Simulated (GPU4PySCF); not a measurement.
Ga2(mu-OMe)2(Me)4 (C6H18Ga2O2), SMILES C[O][Ga]([CH3])[CH3].C[O][Ga]([CH3])[CH3] (of the two monomers; the molecule is their bridged dimer), neutral, multiplicity 1.

Coordinates come from a PBE-D3(BJ)/def2-TZVP optimisation. The isomer is the one that the SMILES or the coordinates give; other isomers of the formula were not compared. One conformer was computed; it need not be the lowest.

Computed with PBE-D3(BJ)/def2-TZVP run with GPU4PySCF.

Frequencies are harmonic and unscaled.

Q: Give all harmonic wavenumbers and intensities. (An estimate is asked for; the answer gives what the named calculation found.)

A: 
```csv
mode,ν (cm⁻¹),IR (km/mol),moving atoms (share of kinetic energy)
1,20,0.5,"C 66 %, H 25 %"
2,78,0.0,"H 73 %, C 27 %"
3,81,0.0,"H 79 %, C 21 %"
4,85,0.0,H 97 %
5,86,0.1,H 97 %
6,89,0.0,"H 76 %, C 24 %"
7,90,0.0,H 96 %
8,95,0.0,"H 82 %, C 18 %"
9,98,0.9,"C 56 %, H 31 %, Ga 10 %"
10,99,0.0,"H 52 %, C 47 %"
11,115,0.0,"C 62 %, H 29 %"
12,125,0.0,"C 47 %, Ga 28 %, H 25 %"
13,134,9.7,"C 50 %, H 33 %, Ga 15 %"
14,138,3.6,"C 51 %, H 34 %, Ga 11 %"
15,138,0.0,"C 46 %, H 33 %, Ga 21 %"
16,157,0.4,"C 60 %, H 30 %, Ga 10 %"
17,178,0.0,"Ga 45 %, C 35 %, H 19 %"
18,193,0.0,"Ga 50 %, O 29 %, H 12 %, C 9 %"
19,223,0.0,"O 43 %, C 23 %, Ga 20 %, H 13 %"
20,258,24.2,"O 52 %, C 19 %, H 15 %, Ga 14 %"
21,353,56.0,"O 52 %, Ga 25 %, C 15 %"
22,384,0.0,"O 53 %, C 27 %, Ga 13 %"
23,410,0.0,"O 82 %, H 13 %"
24,476,227.5,"O 78 %, Ga 14 %"
25,518,27.1,"C 75 %, H 20 %"
26,523,0.0,"C 73 %, H 19 %, Ga 8 %"
27,576,0.0,"C 57 %, Ga 25 %, H 18 %"
28,579,66.2,"C 57 %, Ga 25 %, H 19 %"
29,662,0.1,"H 83 %, C 17 %"
30,663,0.0,"H 82 %, C 17 %"
31,665,0.0,"H 82 %, C 17 %"
32,679,49.6,"H 79 %, C 17 %"
33,712,0.0,"H 75 %, C 19 %"
34,727,102.5,"H 76 %, C 20 %"
35,734,111.4,"H 77 %, C 21 %"
36,743,0.0,"H 77 %, C 21 %"
37,1036,338.4,"O 50 %, C 47 %"
38,1058,0.0,"O 53 %, C 44 %"
39,1137,2.0,"H 77 %, C 18 %"
40,1138,0.0,"H 77 %, C 18 %"
41,1156,0.0,"H 74 %, C 19 %"
42,1158,1.0,"H 74 %, C 19 %"
43,1179,0.0,"H 80 %, C 20 %"
44,1180,17.7,"H 82 %, C 18 %"
45,1183,38.2,"H 80 %, C 20 %"
46,1184,0.0,"H 82 %, C 18 %"
47,1403,1.7,H 95 %
48,1406,0.0,H 95 %
49,1406,0.0,H 95 %
50,1410,0.1,H 95 %
51,1410,5.3,H 95 %
52,1412,0.0,H 95 %
53,1413,0.0,H 95 %
54,1413,3.2,H 95 %
55,1427,6.6,"H 89 %, C 10 %"
56,1429,0.0,"H 89 %, C 10 %"
57,1446,0.0,H 96 %
58,1447,19.5,H 96 %
59,1448,9.2,H 96 %
60,1448,0.0,H 96 %
61,2930,131.5,H 98 %
62,2931,0.0,H 98 %
63,2974,34.5,H 97 %
64,2974,0.0,H 97 %
65,2976,7.3,H 97 %
66,2976,0.0,H 97 %
67,2994,0.0,"H 91 %, C 9 %"
68,2994,71.6,"H 91 %, C 9 %"
69,3009,0.0,"H 90 %, C 10 %"
70,3009,55.3,"H 90 %, C 10 %"
71,3055,0.0,"H 91 %, C 9 %"
72,3055,0.0,"H 91 %, C 9 %"
73,3055,0.0,"H 91 %, C 9 %"
74,3055,44.5,"H 91 %, C 9 %"
75,3061,0.0,"H 91 %, C 9 %"
76,3062,46.8,"H 91 %, C 9 %"
77,3062,7.3,"H 91 %, C 9 %"
78,3062,0.0,"H 91 %, C 9 %"
```
